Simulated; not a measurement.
The gradient vanishes at this geometry of diphosphane (point group D2h).

```xyz
6

P     -1.0733     0.0000     0.0000
P      1.0733     0.0001     0.0000
H     -1.7461     1.2069     0.0000
H     -1.7459    -1.2071     0.0000
H      1.7461    -1.2069     0.0000
H      1.7459     1.2072     0.0000
```
Charge 0, spin multiplicity 1.

### Question
Minimum or saddle, according to frozen-core CCSD(T)/def2-TZVP, restricted?

### Answer
Saddle of order 3, 1180i, 1013i, 819i cm⁻¹. Harmonic wavenumbers (cm⁻¹): 1180i, 1013i, 819i, 443, 528, 674 (the lowest ones). The lowest imaginary mode moves mainly H4, H3, H6, H5. Stepping along it and relaxing lowers the energy by 317.7 kJ/mol: the bonds are kept (that point against this one: P–P 2.27 against 2.15 Å; sorted bond angles differing by up to 29°; H–P–P–H torsions 0/94° against 0/180°), and the point group is then C2v (first-order saddle, 283i cm⁻¹). Further pushes lead 17.51 kJ/mol lower still, to a minimum (same bonds; C2). At the first point: The log notes that the restricted HF determinant, a minimum among restricted ones, is lowered by spin polarisation, as is common in HF with low-lying triplets, stretched bonds or diradicals.
